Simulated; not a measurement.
System: CH3I2Si, charge 0, multiplicity 2. It need not be the lowest isomer of its formula. 
Coordinates optimised at B3LYP-D3(BJ)/def2-TZVP:
```xyz
7

C     -2.5572    -0.2363    -0.1983
Si    -0.7695    -0.0419    -0.7493
I      0.5229    -2.0036     0.0267
I      0.1344     2.0569     0.1986
H     -2.6045    -0.2869     0.8910
H     -3.1434     0.6177    -0.5403
H     -2.9738    -1.1541    -0.6153
```
Charge 0, spin multiplicity 2.

Computed values are from the program. Cores are frozen in the correlated levels unless marked. Open shells are spin-unrestricted. No spin-orbit coupling. The frozen core is the preceding noble-gas configuration, with the filled d and f shells of earlier blocks. Past Kr the def2 sets carry scalar-relativistic core potentials. Basis-set limits of correlation are two-point, X^-3; Hartree-Fock from the larger set.

Problem. What is the total energy at CCSD(T)/CBS(def2-TZVPP,def2-QZVPP)?

Solution. -922.6975 Eh.

Problem. What is the T1 diagnostic at CCSD/def2-QZVPP?

Solution. 0.015.

Problem. What is the dipole moment at CCSD(T)/def2-SVPD?

Solution. 1.68 D.

Problem. What is the atomisation energy De at CCSD(T)/CBS(def2-TZVPP,def2-QZVPP)?

Solution. 510.4 kcal/mol.
